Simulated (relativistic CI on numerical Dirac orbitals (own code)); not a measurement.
**Bk III: what numerical and physical settings do to a radial Dirac CI calculation**

Reference input:

```
atom Bk  Z=97  charge=2  electrons=95
nucleus A=247  rms_radius_fm=5.8153
hamiltonian dirac-coulomb  breit=on  qed=on  c_scale=1
orbitals kli  potential=per-configuration
slater_scale 1
correlation none
mixing on
grid step=0.0125 r_max=86.5
scf mixing=0.4 start=green max_iterations=150 tolerance=2e-08 node_fill=0.05
configurations
  [Rn] 5f9
end
```

Computed lowest total energy -32104.89735 Ha, first excitation 6166.9 cm⁻¹, 14 SCF steps. Runs with settings changed; * marks those that are bad on purpose (the QED terms keep the true α when c is scaled):

```tsv
Changed	Outcome	Lowest level	ΔE (Ha)	First excitation (cm⁻¹)	SCF steps	Message
speed of light × 1.25	converged	5f9 6H°_15/2	1300	3974.9	14	
Slater scale 0.5, iteration limit 20, node fill of the KLI weights 0	converged	5f9 6H°_15/2	0.102	3802.6	13	
QED terms off	converged	5f9 6H°_15/2	-32.5	6137.2	14	
charge 3 *	refused				0	configuration [Rn] 5f9 has 95 electrons, the ion has 94
SCF mixing 2.5 *	converged	5f9 6H°_15/2	1.7e-08	6166.9	26
```

With so few configurations and no correlation, terms lie too far apart (by 10 to 50 % near neutrality), their order can be wrong, and levels of other configurations are missing.
